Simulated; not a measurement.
All-electron atom: Fl in [Rn] 5f14 6d10 7s1 7p3 (a chosen configuration; the ground configuration is not known).

All-electron calculation, Dirac Kohn-Sham, exchange-only B88, spin-unpolarised, spherical densities, finite nucleus; open shells are shared between the two j in proportion to 2j + 1; Fermi nuclear charge, rms radius 6.1 fm (estimated from 0.836 A^(1/3) + 0.57 fm). Program: a radial shooting solver on a logarithmic mesh with Libxc functionals.

Energy parts (eV):
total: -1353524.78
kinetic: 1973403.22
electron-nucleus: -3786164.74
Hartree: 478961.82
exchange: -19725.08

Orbitals (lengths in bohr, moments of r in powers of bohr; r(90%) holds 90 % of the orbital's charge):
| orbital | occ. | eigenvalue (eV) | <1/r> | r(90%) | <r^2> |
|---|---|---|---|---|---|
| 1s1/2 | 2 | -200934.9 | 194.8 | 0.0182 | 0.0001322 |
| 2s1/2 | 2 | -41188.78 | 52.58 | 0.0631 | 0.001869 |
| 2p1/2 | 2 | -40239.28 | 53.63 | 0.0528 | 0.001187 |
| 2p3/2 | 4 | -28223.53 | 29.38 | 0.0713 | 0.002335 |
| 3s1/2 | 2 | -11082.21 | 18.30 | 0.154 | 0.01242 |
| 3p1/2 | 2 | -10594.52 | 18.45 | 0.146 | 0.01077 |
| 3p3/2 | 4 | -7680.825 | 12.00 | 0.180 | 0.01674 |
| 3d3/2 | 4 | -6894.274 | 11.90 | 0.159 | 0.01222 |
| 3d5/2 | 6 | -6408.331 | 10.98 | 0.167 | 0.01373 |
| 4s1/2 | 2 | -3194.074 | 7.752 | 0.319 | 0.05586 |
| 4p1/2 | 2 | -2950.085 | 7.709 | 0.316 | 0.05390 |
| 4p3/2 | 4 | -2115.256 | 5.522 | 0.377 | 0.07781 |
| 4d3/2 | 4 | -1731.217 | 5.355 | 0.373 | 0.07359 |
| 4d5/2 | 6 | -1599.162 | 5.026 | 0.389 | 0.08030 |
| 4f5/2 | 6 | -1095.828 | 4.816 | 0.370 | 0.06831 |
| 4f7/2 | 8 | -1056.750 | 4.694 | 0.377 | 0.07124 |
| 5s1/2 | 2 | -844.3047 | 3.582 | 0.616 | 0.2147 |
| 5p1/2 | 2 | -733.4035 | 3.490 | 0.629 | 0.2214 |
| 5p3/2 | 4 | -491.2689 | 2.643 | 0.750 | 0.3156 |
| 5d3/2 | 4 | -328.6048 | 2.442 | 0.804 | 0.3532 |
| 5d5/2 | 6 | -294.7741 | 2.306 | 0.840 | 0.3857 |
| 5f5/2 | 6 | -101.8822 | 1.949 | 1.000 | 0.5153 |
| 5f7/2 | 8 | -94.5100 | 1.898 | 1.02 | 0.5402 |
| 6s1/2 | 2 | -161.6024 | 1.605 | 1.24 | 0.8746 |
| 6p1/2 | 2 | -120.4912 | 1.497 | 1.33 | 0.9877 |
| 6p3/2 | 4 | -67.9089 | 1.133 | 1.66 | 1.521 |
| 6d3/2 | 4 | -20.4448 | 0.8803 | 2.19 | 2.506 |
| 6d5/2 | 6 | -16.0729 | 0.8147 | 2.37 | 2.907 |
| 7s1/2 | 1 | -15.8244 | 0.6022 | 3.12 | 5.235 |
| 7p1/2 | 1 | -7.0174 | 0.4863 | 3.96 | 8.052 |
| 7p3/2 | 2 | -2.6104 | 0.3266 | 5.95 | 17.48 |

The highest occupied level is 7p3/2 at -2.610 eV. Summed over all electrons, <r^2> = 101.4 bohr^2, which gives a Langevin (diamagnetic) susceptibility term of -80.3 x 10^-6 cm^3/mol. The density falls to 0.001 e/bohr^3 at r = 5.04 bohr. The electron density at the nucleus is 4.197e+07 e/bohr^3.

Run time: the calculation behind this took 0.29 s (wall time) on one thread (processor not recorded).
